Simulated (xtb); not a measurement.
xtb input (GFN-FF) for GeF2, starting from the B3LYP-D3(BJ)/def2-TZVP geometry of the triplet (the ground state is a singlet). GFN-FF is a force field with no dependence on spin, so despite `--uhf 2` the optimised structure and energy are not specific to the triplet:

```bash
xtb mol.xyz --gfnff --opt tight --chrg 0 --uhf 2
```
mol.xyz:
```
3

Ge     0.00178174    -0.00229427     0.34278814
F      0.71184924     1.29400621    -0.60448421
F     -0.71818432    -1.28584881    -0.61431806
```

Output:

```
-----------------------------------------------------------
     |                   =====================                   |
     |                           x T B                           |
     |                   =====================                   |
     |                         S. Grimme                         |
     |          Mulliken Center for Theoretical Chemistry        |
     |                    University of Bonn                     |
      -----------------------------------------------------------

   xtb is free software: you can redistribute it and/or modify it under
   the terms of the GNU Lesser General Public License as published by
   the Free Software Foundation, either version 3 of the License, or
   (at your option) any later version.

   xtb is distributed in the hope that it will be useful,
   but WITHOUT ANY WARRANTY; without even the implied warranty of
   MERCHANTABILITY or FITNESS FOR A PARTICULAR PURPOSE.  See the
   GNU Lesser General Public License for more details.

   Cite this work as:
   * C. Bannwarth, E. Caldeweyher, S. Ehlert, A. Hansen, P. Pracht,
     J. Seibert, S. Spicher, S. Grimme, WIREs Comput. Mol. Sci., 2020, 11,
     e01493. DOI: 10.1002/wcms.1493

   for GFN2-xTB:
   * C. Bannwarth, S. Ehlert and S. Grimme., J. Chem. Theory Comput., 2019,
     15, 1652-1671. DOI: 10.1021/acs.jctc.8b01176
   for GFN1-xTB:
   * S. Grimme, C. Bannwarth, P. Shushkov, J. Chem. Theory Comput., 2017,
     13, 1989-2009. DOI: 10.1021/acs.jctc.7b00118
   for GFN0-xTB:
   * P. Pracht, E. Caldeweyher, S. Ehlert, S. Grimme, ChemRxiv, 2019, preprint.
     DOI: 10.26434/chemrxiv.8326202.v1
   for GFN-FF:
   * S. Spicher and S. Grimme, Angew. Chem. Int. Ed., 2020, 59, 15665-15673.
     DOI: 10.1002/anie.202004239

   for ALPB and GBSA implicit solvation:
   * S. Ehlert, M. Stahn, S. Spicher, S. Grimme, J. Chem. Theory Comput.,
     2021, 17, 4250-4261. DOI: 10.1021/acs.jctc.1c00471

   for ddCOSMO and CPCM-X implicit solvation:
   * M. Stahn, S. Ehlert, S. Grimme, J. Phys. Chem. A,
     2023, XX, XXXX-XXXX. DOI: 10.1021/acs.jpca.3c04382

   for DFT-D4:
   * E. Caldeweyher, C. Bannwarth and S. Grimme, J. Chem. Phys., 2017,
     147, 034112. DOI: 10.1063/1.4993215
   * E. Caldeweyher, S. Ehlert, A. Hansen, H. Neugebauer, S. Spicher,
     C. Bannwarth and S. Grimme, J. Chem. Phys., 2019, 150, 154122.
     DOI: 10.1063/1.5090222
   * E. Caldeweyher, J.-M. Mewes, S. Ehlert and S. Grimme, Phys. Chem. Chem. Phys.
     2020, 22, 8499-8512. DOI: 10.1039/D0CP00502A

   for sTDA-xTB:
   * S. Grimme and C. Bannwarth, J. Chem. Phys., 2016, 145, 054103.
     DOI: 10.1063/1.4959605

   in the mass-spec context:
   * V. Asgeirsson, C. Bauer and S. Grimme, Chem. Sci., 2017, 8, 4879.
[...]
     iter. time                 ...        0 min,  0.000 sec
 * total energy  :    -0.1995024 Eh     change       -0.4169751E-06 Eh
   gradient norm :     0.0000311 Eh/α   predicted    -0.2938109E-06 ( -29.54%)
   displ. norm   :     0.0009138 α      lambda       -0.1043836E-07
   maximum displ.:     0.0009129 α      in ANC's #1, #2, #3, ...

   *** GEOMETRY OPTIMIZATION CONVERGED AFTER 7 ITERATIONS ***

------------------------------------------------------------------------
 total energy gain   :        -0.0065062 Eh       -4.0827 kcal/mol
 total RMSD          :         0.3549945 a0        0.1879 Å
 total power (kW/mol):        -2.4403040 (step)********** (real)
------------------------------------------------------------------------

 ANCopt (total)                0 d,  0 h,  0 min,  0.001 sec
 optimizer setup                ...        0 min,  0.000 sec ( 10.106%)
 model hessian                  ...        0 min,  0.000 sec ( 10.598%)
 ANC generation                 ...        0 min,  0.000 sec ( 12.452%)
 coordinate transformation      ...        0 min,  0.000 sec (  2.953%)
 single point calculation       ...        0 min,  0.000 sec ( 13.592%)
 optimization log               ...        0 min,  0.000 sec ( 12.470%)
 hessian update                 ...        0 min,  0.000 sec (  1.255%)
 rational function              ...        0 min,  0.000 sec ( 15.524%)

================
 final structure:
================
3
 xtb: 6.7.1 (edcfbbe)
Ge           0.00239254191561       -0.00308076562280        0.46029954390442
F            0.61150824451042        1.11393003528490       -0.66392782086932
F           -0.61845412642604       -1.10498613966210       -0.67238585303510

 Bond Distances (Angstroems)
 ---------------------------
Ge1-F2=1.6978        Ge1-F3=1.6978        F2-Ge1=1.6978        F3-Ge1=1.6978
 Ge F  Rav=1.6978 sigma=0.0000  Rmin=1.6978  Rmax=1.6978     2

 selected bond angles (degree)
 --------------------
F3-Ge1-F2= 96.69

 selected dihedral angles (degree)
 ---------------------------------

           -------------------------------------------------
          |                Final Singlepoint                |
           -------------------------------------------------
         :::::::::::::::::::::::::::::::::::::::::::::::::::::
         ::                     SUMMARY                     ::
         :::::::::::::::::::::::::::::::::::::::::::::::::::::
         :: total energy              -0.199502411205 Eh    ::
         :: gradient norm              0.000031089550 Eh/a0 ::
         ::.................................................::
         :: bond energy               -0.154878663592 Eh    ::
         :: angle energy               0.000543449162 Eh    ::
         :: torsion energy             0.000000000000 Eh    ::
         :: repulsion energy           0.013947836586 Eh    ::
         :: electrostat energy        -0.058574258066 Eh    ::
         :: dispersion energy         -0.000540775295 Eh    ::
         :: HB energy                  0.000000000000 Eh    ::
         :: XB energy                  0.000000000000 Eh    ::
         :: bonded atm energy          0.000000000000 Eh    ::
         :: external energy            0.000000000000 Eh    ::
         :: add. restraining           0.000000000000 Eh    ::
         :: total charge              -0.000000000000 e     ::
         :::::::::::::::::::::::::::::::::::::::::::::::::::::

           -------------------------------------------------
          |                Property Printout                |
           -------------------------------------------------

molecular dipole:
                 x           y           z       tot (Debye)
 q only:        0.006      -0.007       1.074       2.730
           -------------------------------------------------
          |                Geometry Summary                 |
           -------------------------------------------------

      molecular mass/u    :      110.6243565
   center of mass at/Å    :        0.0003779      -0.0004866       0.0727019
  moments of inertia/u·Å² :        0.3176863E+02   0.6114132E+02   0.9290995E+02
rotational constants/cm⁻¹ :        0.5306376E+00   0.2757159E+00   0.1814405E+00

 * 2 selected distances

     #   Z          #   Z                                           value/Å
     1  32 Ge       2   9 F                                       1.6978288 (min)
     1  32 Ge       3   9 F                                       1.6978288 (max)

 * 1 distinct bonds (by element types)

   Z      Z             #   av. dist./Å        max./Å        min./Å
   9 F   32 Ge          2     1.6978288     1.6978288     1.6978288

optimized geometry written to: xtbopt.xyz

           -------------------------------------------------
          | TOTAL ENERGY               -0.199502411205 Eh   |
          | GRADIENT NORM               0.000031089550 Eh/α |
           -------------------------------------------------
########################################################################
[WARNING] Runtime exception occurred
-1- gfnff_setup: Could not read topology file.
########################################################################

------------------------------------------------------------------------
------------------------------------------------------------------------
 total:
 SCF:
 ANC optimizer:
Note: The following floating-point exceptions are signalling: IEEE_UNDERFLOW_FLAG IEEE_DENORMAL
normal termination of xtb
```
